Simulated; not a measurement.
```yaml
crystal:
  periodic: [false, false, false]
  atoms:
    - {symbol: C, position_ang: [-0.782046, -1.184642, 0.572327]}
    - {symbol: C, position_ang: [0.045650, 0.089270, 0.526821]}
    - {symbol: N, position_ang: [1.471839, -0.241025, 0.640598]}
    - {symbol: Si, position_ang: [-0.314154, 1.099663, -1.016730]}
    - {symbol: F, position_ang: [0.680908, 2.362556, -1.023258]}
    - {symbol: H, position_ang: [-0.577282, -1.822724, -0.293676]}
    - {symbol: H, position_ang: [-1.853311, -0.968127, 0.578803]}
    - {symbol: Xx, position_ang: [-0.538540, -1.757936, 1.470389]}
    - {symbol: H, position_ang: [-0.213506, 0.697399, 1.402392]}
    - {symbol: H, position_ang: [2.043089, 0.595434, 0.610285]}
    - {symbol: H, position_ang: [1.763389, -0.826366, -0.135009]}
    - {symbol: H, position_ang: [-0.004569, 0.289283, -2.226051]}
    - {symbol: H, position_ang: [-1.701066, 1.632314, -1.091994]}
basis:
  gaussian: {orbitals: aug-pcseg-2, point_charges: [{charge: 1.00, position_ang: [5.975, -0.346, -0.911]}]}
hamiltonian: {xc: {name: B2PLYP}}
accuracy: high
scf: {lower_state_search: off}
output: {forces: true}
```

```sh
$ dft run in.yaml --threads 4 --pin off --events-out ev --progress --plain --max-ram 10444MiB
```

Output, abridged:

```
Error: YAML parse error: error: line 11 column 16: `Xx` is not an element symbol (H … Og, case-exact)
 9 |     - {symbol: H, position_ang: [-0.577282, -1.822724, -0.293676]}
10 |     - {symbol: H, position_ang: [-1.853311, -0.968127, 0.578803]}
11 |     - {symbol: Xx, position_ang: [-0.538540, -1.757936, 1.470389]}
12 |     - {symbol: H, position_ang: [-0.213506, 0.697399, 1.402392]}
13 |     - {symbol: H, position_ang: [2.043089, 0.595434, 0.610285]}
```

Problem. What is wrong with this run?

Solution. An element symbol is wrong. The input was rejected before any iteration.
